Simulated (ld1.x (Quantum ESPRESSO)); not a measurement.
# No: TM pseudisation with LDA (PZ), fully relativistic reference atom.

- Element: No
- Generator: ld1.x (Quantum ESPRESSO) 7.5
- Type: norm-conserving Troullier–Martins (Kleinman–Bylander form)
- Functional: LDA (PZ)
- Relativity: fully relativistic
- Frozen core: [Xe] 4f14 5d10 6s2
- Valence charge: 22
- Reference configuration: 5f13 6p6 6d0 7s0 7p0 (charge +3)
- Partial waves: 7s (bound, empty): rc 2.50 bohr; 6p (bound): rc 1.70 bohr; 6d (bound, empty): rc 2.00 bohr; 5f (bound): rc 0.80 bohr
- Local potential: all-electron potential smoothed inside 1.15 bohr (lloc = -2)
- Core correction: none

Open shells are filled in proportion to 2j + 1 (rel_dist='average').

All-electron outer shells of the reference configuration (LDA (PZ), scalar-relativistic, ld1.x):

```csv
shell,level (eV),outermost node (bohr),outermost maximum (bohr)
5d,-178.48,0.36,0.65
6s,-94.87,0.64,1.09
6p,-54.99,0.73,1.33
5f,-36.95,0.36,0.78
7s,-25.36,1.41,2.59
6d,-23.92,0.87,1.89
7p,-17.22,1.78,3.32
```

What the tests gave:

```
Configuration tests : 2 of 7 tests not solved or not reliable; not counted: 5f14 6p6 6d0 7s0 7p2 (solver errors, printed error -8.2 eV); 5f14 6p6 6d0.5 7s1.5 7p0 (pseudo-atom not self-consistent, printed error +53.1 eV)
```

A Bessel basis up to 400 Ry misses an occupied level by 0.04 Ry, so cutoffs and ghosts were not judged.

Generation and tests took about 5.4 s on one core of a shared server CPU.
